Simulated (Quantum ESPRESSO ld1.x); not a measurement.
Md XXXII, 70 electrons, occupied as [Xe] 4f14 5d2.

All-electron calculation, Dirac Kohn-Sham, relativistic LDA (MacDonald-Vosko exchange, VWN5 correlation), spin-unpolarised, spherical densities, point nucleus; open shells fill j = l - 1/2 first. Program: ld1.x of Quantum ESPRESSO 7.5.

Energy parts (Ry):
total: -70662.66
kinetic: 92116.11
electron-nucleus: -182968.48
Hartree: 21026.45
exchange-correlation: -836.74

Orbitals (lengths in bohr, moments of r in powers of bohr; r(max) is where P^2 peaks):
orbital,occ.,eigenvalue (Ry),<1/r>,r(max),<r>
1s1/2,2,-10726.2093,147.2,0.006788,0.01184
2s1/2,2,-2134.2228,38.01,0.04196,0.04879
2p1/2,2,-2064.8649,37.75,0.02909,0.03899
2p3/2,4,-1619.2938,25.33,0.03924,0.05047
3s1/2,2,-603.9458,13.65,0.1191,0.1276
3p1/2,2,-572.8753,13.50,0.1096,0.1192
3p3/2,4,-467.2747,10.19,0.1295,0.1396
3d3/2,4,-420.8196,10.10,0.09863,0.1196
3d5/2,6,-400.5612,9.505,0.1038,0.1255
4s1/2,2,-208.8730,5.889,0.2630,0.2736
4p1/2,2,-194.5502,5.765,0.2582,0.2704
4p3/2,4,-165.2503,4.627,0.2952,0.3084
4d3/2,4,-143.3011,4.469,0.2809,0.3005
4d5/2,6,-138.0501,4.259,0.2910,0.3111
4f5/2,6,-109.0923,4.043,0.2405,0.2906
4f7/2,8,-107.5877,3.964,0.2448,0.2955
5s1/2,2,-93.9474,2.836,0.5214,0.5296
5p1/2,2,-87.7127,2.742,0.5288,0.5390
5p3/2,4,-78.5858,2.340,0.5914,0.5980
5d3/2,2,-69.1631,2.205,0.6078,0.6188
5d5/2,0,-67.5516,2.133,0.6245,0.6343
6s1/2,0,-53.4719,1.642,0.9180,0.8934
6p1/2,0,-50.5011,1.591,0.9425,0.9165
6p3/2,0,-46.5384,1.415,1.028,0.9927

The highest occupied level is 5d3/2 at -941.01 eV. Summed over all electrons, <r^2> = 7.339 bohr^2, which gives a Langevin (diamagnetic) susceptibility term of -5.81 x 10^-6 cm^3/mol.

The calculation behind this took 0.93 s of wall time on one thread of Intel Xeon at 2.6 GHz. The host was shared, so the time is rough.
